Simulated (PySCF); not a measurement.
Ti(C5H4Me)(SMe)3, C9H16S3Ti (singlet state).
SMILES: `C[S][Ti+]1234([S]C)([S]C)<-[cH]5[cH]->1[cH]->2[c-]->3(C)[cH]->45`

The closed-shell ground state was solved at several levels (PySCF, density fitting, gas phase, non-relativistic). Isolated species at its PBE0-D3(BJ)/def2-SVP geometry, gas phase.

| level | basis functions | total energy (Eh) | HOMO (eV) | LUMO (eV) | gap (eV) | dipole (D) |
| --- | --- | --- | --- | --- | --- | --- |
| PBE0/def2-SVPD | 423 | -2395.0391 | -6.58 | -2.11 | 4.47 | 3.08 |
| B3LYP/pcSseg-1 (pcSseg-2 on Ti) | 378 | -2396.7754 | -6.36 | -2.25 | 4.11 | 2.97 |
| PBE/pcSseg-1 (pcSseg-2 on Ti) | 378 | -2395.5203 | -5.53 | -2.89 | 2.64 | 2.69 |

Task: What might PBE0/pcSseg-1 (pcSseg-2 on Ti) (378 basis functions) give for the same quantities?

Result: Total energy -2395.6533 Eh, HOMO -6.59 eV, LUMO -2.07 eV, gap 4.52 eV, dipole 3.10 D.

Task: Over all these levels, which gives the widest orbital gap and which the narrowest?

Result: PBE0/pcSseg-1 (pcSseg-2 on Ti) (global hybrid, 25 % exact exchange) has the widest, 4.52 eV, and PBE/pcSseg-1 (pcSseg-2 on Ti) (GGA) the narrowest, 2.64 eV. The two share the basis. From the narrowest to the widest the HOMO moves by -1.06 eV and the LUMO by +0.82 eV.

Task: In the pcSseg-1 (pcSseg-2 on Ti) basis, how does the gap go with the fixed share of exact exchange?

Result: PBE (0 %) 2.64 eV; B3LYP (20 %) 4.11 eV; PBE0 (25 %) 4.52 eV. Each rise in the share widens the gap here.

Task: How far do the dipole and the HOMO energy spread over the levels?

Result: The dipole runs from 2.69 to 3.10 D (mean 2.96 D) and the HOMO from -6.59 to -5.53 eV.

Wall time of the runs with 29 atoms in the input: B3LYP/pcSseg-1 Ti:pcSseg-2 NMR shielding, 65 s; PBE/pcSseg-1 Ti:pcSseg-2 NMR shielding, 82 s; PBE0/pcSseg-1 Ti:pcSseg-2 NMR shielding, 90 s; TDDFT PBE0/def2-SVPD, 2 min. They ran on 2 threads of AMD EPYC 9R45. The times give a sense of scale, and aren't a controlled comparison. The hosts were shared with other jobs, which can slow a run.
